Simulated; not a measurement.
All-electron atom: the flerovium ion Fl32+ in [Xe] 4f14 5d(3/2: 3, 5/2: 6) 5f(5/2: 5, 7/2: 0) (not the ground configuration).

All-electron calculation, Dirac Kohn-Sham, PBE, spin-unpolarised, spherical densities, finite nucleus; Fermi nuclear charge, rms radius 6.1 fm (estimated from 0.836 A^(1/3) + 0.57 fm). Program: a radial shooting solver on a logarithmic mesh with Libxc functionals.

Energy parts (eV):
total: -1341468.79
kinetic: 1960305.02
electron-nucleus: -3678792.69
Hartree: 395784.93
exchange-correlation: -18766.05

Orbitals (lengths in bohr, moments of r in powers of bohr; <r^-3> diverges for s and p1/2; r(90%) holds 90 % of the orbital's charge):
orbital  occ.  eigenvalue (eV)      <r^2>  <r^-3>  r(90%)
1s1/2       2        -201858.7  0.0001322       -  0.0182
2s1/2       2        -42118.25   0.001869       -  0.0631
2p1/2       2        -41168.05   0.001187       -  0.0528
2p3/2       4        -29153.16   0.002334   79460  0.0713
3s1/2       2        -12007.47    0.01241       -   0.154
3p1/2       2        -11520.37    0.01076       -   0.146
3p3/2       4        -8603.479    0.01672   21830   0.180
3d3/2       4        -7819.570    0.01220    3961   0.159
3d5/2       6        -7332.819    0.01370    2591   0.167
4s1/2       2        -4098.418    0.05552       -   0.318
4p1/2       2        -3855.123    0.05353       -   0.314
4p3/2       4        -3012.300    0.07697    6525   0.375
4d3/2       4        -2629.822    0.07256    1165   0.370
4d5/2       6        -2495.668    0.07906   734.3   0.386
4f5/2       6        -1996.760    0.06666   202.2   0.365
4f7/2       8        -1956.675    0.06945   182.4   0.372
5s1/2       2        -1706.689     0.2053       -   0.601
5p1/2       2        -1594.382     0.2100       -   0.610
5p3/2       4        -1331.569     0.2868    2085   0.710
5d3/2       3        -1162.326     0.3061   354.4   0.741
5d5/2       6        -1122.099     0.3279   223.2   0.766
5f5/2       5        -914.2289     0.3623   54.87   0.818
5f7/2       0        -903.4716     0.3725   49.58   0.829

The highest occupied level is 5f5/2 at -914.23 eV. Summed over all electrons, <r^2> = 9.181 bohr^2, which gives a Langevin (diamagnetic) susceptibility term of -7.27 x 10^-6 cm^3/mol.

Run time: the run behind this took 0.13 s (wall time) on one thread (processor not recorded).
